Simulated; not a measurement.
Consider the substitution at a C–Al bond: `O=[CH][AlH][OH]` + H₂Se → `O=C[SeH]` + `[OH][AlH2]`.

Calculated with an electronic-structure code (gas phase, PBE0-D4/def2-TZVP geometries, no zero-point term in ΔE). CBS: MP2 limit from def2 TZ/QZ plus the TZ coupled-cluster correction, frozen cores. This one scheme is used for every species. DFT in def2-TZVPP. B3LYP here is the variant with VWN-RPA as its local correlation; programs differ in this. For Se outer-core shells are correlated without core-valence functions, which leaves a few kJ/mol of doubt a bond. Scalar relativity is left out up to krypton. One conformer a species, not always the lowest.

```
      level  ΔE (kJ/mol)
LDA (SPW92)        -35.1
      B3LYP        -21.3
```

(1) What does CCSD(T)/CBS give? (An estimate is asked.)

Largest T1 diagnostic among the species: 0.015.

Results:

(1) Computed: -14.3 kJ/mol. The listed levels differ from it by -20.8, -7.0 kJ/mol.

From r2SCAN to r2SCAN0 (25 % exact exchange), in def2-TZVPP and without D4, ΔE moves by +7.2 kJ/mol. At CCSD(T), def2-SVP lies +4.1 kJ/mol from the extrapolated value and def2-TZVPP −1.3 kJ/mol.

CCSD(T)/CBS has its own doubt, a few kJ/mol and more with outer-core shells, so smaller differences from it don't rank the levels.

Wall times of runs on species here (3 to 7 atoms): CCSD(T)/def2-SVP single point (4 runs), 0.51 to 3.1 s each; PBE0-D4/def2-TZVP vibrational analysis (4 runs), 4.5 to 73 s each. They ran on 2 threads of various AMD EPYC and Arm Neoverse processors (where recorded). Some hosts were shared, so the times are rough. The program was a development build.
